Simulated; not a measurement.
Fm58+, 42 electrons, occupied as [Kr] 4d6. Method: scalar-relativistic Kohn-Sham, PBE, spin-polarised, spherical densities, finite nucleus; open shells are filled with parallel spins first (spin-orbit coupling, left out, can overturn this in heavy ions); Fermi nuclear charge, rms radius 5.89 fm (estimated from 0.836 A^(1/3) + 0.57 fm); computed with a radial shooting solver on a logarithmic mesh with Libxc functionals. Some entries of the table are withheld. Estimate them.

| orbital | occ. | eigenvalue (eV) | r(max) (bohr) | <1/r> (bohr^-1) |
|---|---|---|---|---|
| 1s up | 1 | -145783.5 | 0.006920 | 143.7 |
| 1s down | 1 | -145783.4 | 0.006920 | 143.7 |
| 2s up | 1 | -30769.75 | 0.04225 | 33.96 |
| 2s down | 1 | -30763.20 | 0.04224 | 33.96 |
| 2p up | 3 | -25367.72 | 0.03707 | 26.92 |
| 2p down | 3 | -25361.88 | 0.03707 | 26.92 |
| 3s up | 1 | -10272.37 | 0.1198 | 12.53 |
| 3s down | 1 | -10269.03 | 0.1198 | 12.53 |
| 3p up | 3 | -8788.471 | 0.1245 | 10.60 |
| 3p down | 3 | -8784.774 | 0.1245 | 10.60 |
| 3d up | 5 | -7692.329 | 0.1020 | 9.716 |
| 3d down | 5 | -7686.656 | 0.1021 | 9.716 |
| 4s up | 1 | -4711.051 | 0.2563 | 5.935 |
| 4s down | 1 | -4695.364 | 0.2562 | 5.935 |
| 4p up | 3 | (1) | 0.2733 | (2) |
| 4p down | 3 | (3) | 0.2733 | (4) |
| 4d up | 5 | -3740.595 | (5) | 4.816 |
| 4d down | 1 | -3725.141 | (6) | 4.814 |

Answer. 
(1) 4p up eigenvalue (eV): -4175.462
(2) 4p up <1/r> (bohr^-1): 5.212
(3) 4p down eigenvalue (eV): -4160.107
(4) 4p down <1/r> (bohr^-1): 5.208
(5) 4d up r(max) (bohr): 0.2692
(6) 4d down r(max) (bohr): 0.2692

Run time: the run behind this took 0.21 s on one thread (processor not recorded).
